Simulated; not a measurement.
Nd3+, 57 electrons, occupied as [Xe] 4f3.

Method: scalar-relativistic Kohn-Sham, exchange-only r2SCAN, spin-polarised, spherical densities, finite nucleus; open shells are filled with parallel spins first (spin-orbit coupling, left out, can overturn this in heavy ions); meta-GGA in the generalised Kohn-Sham scheme; Fermi nuclear charge, rms radius 4.9123 fm; computed with a radial shooting solver on a logarithmic mesh with Libxc functionals.

Energy parts (eV):
total: -261772.68
kinetic: 278687.07
electron-nucleus: -634205.26
Hartree: 99691.94
exchange: -5946.43

Orbitals (lengths in bohr, moments of r in powers of bohr; r(max) is where P^2 peaks):
[
 {"orbital": "1s up", "occ.": "1", "eigenvalue (eV)": "-43497.89", "<r^4>": "1.529e-06", "r(max)": "0.01510"},
 {"orbital": "1s down", "occ.": "1", "eigenvalue (eV)": "-43497.89", "<r^4>": "1.529e-06", "r(max)": "0.01510"},
 {"orbital": "2s down", "occ.": "1", "eigenvalue (eV)": "-7081.007", "<r^4>": "0.0002490", "r(max)": "0.08545"},
 {"orbital": "2s up", "occ.": "1", "eigenvalue (eV)": "-7080.987", "<r^4>": "0.0002490", "r(max)": "0.08545"},
 {"orbital": "2p down", "occ.": "3", "eigenvalue (eV)": "-6329.606", "<r^4>": "0.0001836", "r(max)": "0.06893"},
 {"orbital": "2p up", "occ.": "3", "eigenvalue (eV)": "-6329.596", "<r^4>": "0.0001836", "r(max)": "0.06893"},
 {"orbital": "3s up", "occ.": "1", "eigenvalue (eV)": "-1568.437", "<r^4>": "0.009883", "r(max)": "0.2434"},
 {"orbital": "3s down", "occ.": "1", "eigenvalue (eV)": "-1567.241", "<r^4>": "0.009861", "r(max)": "0.2434"},
 {"orbital": "3p up", "occ.": "3", "eigenvalue (eV)": "-1330.008", "<r^4>": "0.01036", "r(max)": "0.2385"},
 {"orbital": "3p down", "occ.": "3", "eigenvalue (eV)": "-1328.806", "<r^4>": "0.01033", "r(max)": "0.2385"},
 {"orbital": "3d up", "occ.": "5", "eigenvalue (eV)": "-999.2136", "<r^4>": "0.008516", "r(max)": "0.1964"},
 {"orbital": "3d down", "occ.": "5", "eigenvalue (eV)": "-998.2666", "<r^4>": "0.008479", "r(max)": "0.1963"},
 {"orbital": "4s up", "occ.": "1", "eigenvalue (eV)": "-340.9376", "<r^4>": "0.2501", "r(max)": "0.5652"},
 {"orbital": "4s down", "occ.": "1", "eigenvalue (eV)": "-337.4934", "<r^4>": "0.2497", "r(max)": "0.5649"},
 {"orbital": "4p up", "occ.": "3", "eigenvalue (eV)": "-262.1293", "<r^4>": "0.3269", "r(max)": "0.5896"},
 {"orbital": "4p down", "occ.": "3", "eigenvalue (eV)": "-258.6240", "<r^4>": "0.3267", "r(max)": "0.5891"},
 {"orbital": "4d up", "occ.": "5", "eigenvalue (eV)": "-149.5391", "<r^4>": "0.5357", "r(max)": "0.6177"},
 {"orbital": "4d down", "occ.": "5", "eigenvalue (eV)": "-145.9549", "<r^4>": "0.5394", "r(max)": "0.6171"},
 {"orbital": "5s up", "occ.": "1", "eigenvalue (eV)": "-68.3707", "<r^4>": "7.842", "r(max)": "1.306"},
 {"orbital": "5s down", "occ.": "1", "eigenvalue (eV)": "-66.3825", "<r^4>": "8.330", "r(max)": "1.317"},
 {"orbital": "5p up", "occ.": "3", "eigenvalue (eV)": "-48.3050", "<r^4>": "13.51", "r(max)": "1.459"},
 {"orbital": "5p down", "occ.": "3", "eigenvalue (eV)": "-46.8052", "<r^4>": "14.43", "r(max)": "1.476"},
 {"orbital": "4f up", "occ.": "3", "eigenvalue (eV)": "-30.0197", "<r^4>": "3.496", "r(max)": "0.6499"},
 {"orbital": "4f down", "occ.": "0", "eigenvalue (eV)": "-26.7189", "<r^4>": "4.203", "r(max)": "0.6513"}
]

The highest occupied level is 4f up at -30.020 eV. The electron density at the nucleus is 4.722e+05 e/bohr^3 (large components only). The density falls to 0.001 e/bohr^3 at r = 3.38 bohr. Spin moment in Bohr magnetons: 3. For comparison, the ionisation energy in NIST's Atomic Spectra Database is 40.60 eV (semi-empirical). In exact Kohn-Sham theory the highest level is minus the ionisation energy, but local and semilocal functionals leave it too shallow, through self-interaction and a potential that decays too fast; potentials with the right tail come closer.

Run time: the calculation behind this took 0.26 s (wall time) on one thread (processor not recorded).
